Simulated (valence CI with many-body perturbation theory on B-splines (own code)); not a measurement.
# Level structure of Bh75+

Level of theory: configuration interaction combined with many-body perturbation theory (CI+MBPT): four valence electrons over a frozen Dirac-Fock core [Ar] 3d10, a basis of 11 s, 11 p, 10 d, 8 f, 5 g, 2 h functions for each j, with the one-electron correlation potential Σ1, the two-electron term Σ2, the three-electron term Σ3, Breit, model QED; selected CI, second order for the rest, scaled by the run's own slope (own B-spline code, finite nucleus).

No measured spectrum was set against this ion. As an estimate, large intervals hold to a few tenths of a per cent, small ones and those within an open d or f shell to about a per cent. Among the levels kept, up to 570 cm⁻¹ of a level comes from second order outside the variational space, and about a tenth of that is noise between levels of different J, which matters for small intervals.

Levels 46 to 90 of 170, with energies above the lowest level, (4s^2 4p1/2^2) J=0. "Leading %" is the weight of the configuration and term that name the level; weights of strongly mixed levels are sums over their largest components and can fall short. In the jj column 3d3/2^4 stands for four electrons in 3d with j = 3/2. Lifetimes count E1, E2, E3, M1 and M2 decay at the calculated energies, and are blank where another channel may lead or the interval is too uncertain; long ones can be off by a factor of two.

```csv
No.,Configuration,Term,J,E (eV),Leading %,Second component,Leading jj,Lifetime
46,4s.4p2.4d,1F,3,1936.7,26,20 % 4s.4p2.4d 3G,4s 4p1/2 4p3/2 4d3/2 (99 %),45.3 fs
47,4s.4p2.4d,3D,1,1938.3,23,15 % 4s.4p2.4d 3P,4s 4p1/2 4p3/2 4d3/2 (99 %),43.5 fs
48,4s.4p2.4d,3D,2,1940.9,30,18 % 4s.4p2.4d 5P,4s 4p1/2 4p3/2 4d3/2 (95 %),34.4 fs
49,4s.4p2.4d,3D,1,1942.1,37,22 % 4s.4p2.4d 5P,4s 4p1/2 4p3/2 4d3/2 (99 %),43.7 fs
50,4s.4p2.4d,3G,3,1942.2,25,17 % 4s.4p2.4d 3F,4s 4p1/2 4p3/2 4d3/2 (98 %),44.0 fs
51,4s.4p2.4d,3D,1,1964.2,37,26 % 4s.4p2.4d 1P,4s 4p1/2 4p3/2 4d3/2 (98 %),22.3 fs
52,4s.4p2.4d,3F,2,1966.4,31,18 % 4s.4p2.4d 1D,4s 4p1/2 4p3/2 4d3/2 (90 %),22.7 fs
53,4s.4p2.4d,3P,0,1968.7,68,16 % 4s.4p2.4d 1S,4s 4p1/2 4p3/2 4d3/2 (84 %),25.0 fs
54,4s.4p2.4d,5D,4,2032.8,46,34 % 4s.4p2.4d 5F,4s 4p1/2 4p3/2 4d5/2 (100 %),8.83 ps
55,4s2.4d2,3F,2,2037.0,62,24 % 4s2.4d2 1D,4s^2 4d3/2^2 (90 %),18.8 fs
56,4s.4p2.4d,3G,5,2050.4,64,36 % 4s.4p2.4d 5F,4s 4p1/2 4p3/2 4d5/2 (99 %),21.3 ps
57,4s.4p2.4d,3P,2,2051.3,35,17 % 4s.4p2.4d 5P,4s 4p1/2 4p3/2 4d5/2 (98 %),258 fs
58,4s2.4d2,3P,0,2052.9,57,32 % 4s2.4d2 1S,4s^2 4d3/2^2 (90 %),18.4 fs
59,4s.4p2.4d,3F,3,2060.4,40,27 % 4s.4p2.4d 5P,4s 4p1/2 4p3/2 4d5/2 (98 %),380 fs
60,4s.4p2.4d,3D,3,2067.5,62,10 % 4s.4p2.4d 5D,4s 4p1/2 4p3/2 4d5/2 (98 %),219 fs
61,4s.4p2.4d,3P,1,2069.5,33,29 % 4s.4p2.4d 3D,4s 4p1/2 4p3/2 4d5/2 (98 %),440 fs
62,4s.4p2.4d,3F,4,2071.8,39,37 % 4s.4p2.4d 1G,4s 4p1/2 4p3/2 4d5/2 (96 %),281 fs
63,4s.4p2.4d,1D,2,2073.7,34,16 % 4s.4p2.4d 3F,4s 4p1/2 4p3/2 4d5/2 (96 %),185 fs
64,4s.4p2.4d,3D,3,2078.8,42,26 % 4s.4p2.4d 3F,4s 4p1/2 4p3/2 4d5/2 (98 %),55.3 fs
65,4s.4p2.4d,3F,4,2082.0,59,24 % 4s.4p2.4d 3G,4s 4p1/2 4p3/2 4d5/2 (95 %),89.0 fs
66,4s.4p2.4d,3D,1,2083.9,37,24 % 4s.4p2.4d 1P,4s 4p1/2 4p3/2 4d5/2 (97 %),120 fs
67,4s.4p2.4d,3S,1,2094.2,29,16 % 4s.4p2.4d 3D,4s 4p1/2 4p3/2 4d5/2 (97 %),125 fs
68,4s.4p2.4d,3P,0,2094.6,52,42 % 4s.4p2.4d 1S,4s 4p1/2 4p3/2 4d5/2 (96 %),243 fs
69,4s.4p2.4d,3D,2,2096.4,39,26 % 4s.4p2.4d 1D,4s 4p1/2 4p3/2 4d5/2 (95 %),69.6 fs
70,4s.4p2.4d,1F,3,2098.1,45,26 % 4s.4p2.4d 3F,4s 4p1/2 4p3/2 4d5/2 (95 %),66.9 fs
71,4s.4p2.4d,3P,2,2101.0,43,17 % 4s.4p2.4d 3F,4s 4p1/2 4p3/2 4d5/2 (96 %),53.8 fs
72,4p3.4d,3D°,2,2129.3,29,18 % 4p3.4d 3F°,4p1/2^2 4p3/2 4d3/2 (92 %),149 fs
73,4p3.4d,3P°,0,2135.4,61,22 % 4p3.4d 5D°,4p1/2^2 4p3/2 4d3/2 (93 %),122 fs
74,4p3.4d,3D°,1,2139.9,35,27 % 4p3.4d 3P°,4p1/2^2 4p3/2 4d3/2 (96 %),99.9 fs
75,4p3.4d,3F°,3,2141.3,27,22 % 4p3.4d 3G°,4p1/2^2 4p3/2 4d3/2 (96 %),76.8 fs
76,4s2.4d2,3F,3,2160.2,53,21 % 4s2.4p.4f 3F,4s^2 4d3/2 4d5/2 (53 %),63.0 fs
77,4s2.4d2,1G,4,2162.3,41,24 % 4s2.4p.4f 3G,4s^2 4d3/2 4d5/2 (51 %),60.8 fs
78,4s2.4d2,3P,2,2169.5,26,20 % 4s2.4p.4f 3F,4s^2 4d3/2 4d5/2 (56 %),53.7 fs
79,4s2.4d2,3P,1,2177.2,90,4 % 4s2.4p.4f 3D,4s^2 4d3/2 4d5/2 (90 %),36.0 fs
80,4s2.4d2,3F,3,2177.9,40,25 % 4s2.4p.4f 3F,4s^2 4p3/2 4f5/2 (55 %),67.6 fs
81,4s2.4p.4f,3D,2,2181.2,29,28 % 4s2.4p.4f 3F,4s^2 4p3/2 4f5/2 (60 %),81.3 fs
82,4s2.4p.4f,3D,1,2181.3,95,,4s^2 4p3/2 4f5/2 (95 %),393 fs
83,4s.4p.4d2,5G°,2,2182.0,52,34 % 4s.4p.4d2 3F°,4s 4p1/2 4d3/2^2 (96 %),119 fs
84,4s2.4p.4f,3G,4,2193.3,32,30 % 4s2.4d2 1G,4s^2 4p3/2 4f5/2 (49 %),81.0 fs
85,4s.4p.4d2,3G°,3,2198.2,25,22 % 4s.4p.4d2 5G°,4s 4p1/2 4d3/2^2 (97 %),117 fs
86,4s.4p.4d2,3P°,0,2214.7,50,41 % 4s.4p.4d2 5D°,4s 4p1/2 4d3/2^2 (93 %),38.9 fs
87,4s2.4p.4f,3G,5,2217.2,99,,4s^2 4p3/2 4f7/2 (99 %),1.21 ps
88,4s2.4p.4f,3D,3,2217.7,42,38 % 4s2.4p.4f 1F,4s^2 4p3/2 4f7/2 (98 %),1.24 ps
89,4s2.4p.4f,3F,4,2219.4,53,36 % 4s2.4p.4f 1G,4s^2 4p3/2 4f7/2 (85 %),690 fs
90,4s.4p.4d2,3D°,1,2224.0,27,16 % 4s.4p.4d2 5F°,4s 4p1/2 4d3/2^2 (99 %),36.3 fs
```

The run behind this took 2.6 min (wall time) on one thread of Arm Neoverse V1. The host was shared with other jobs.
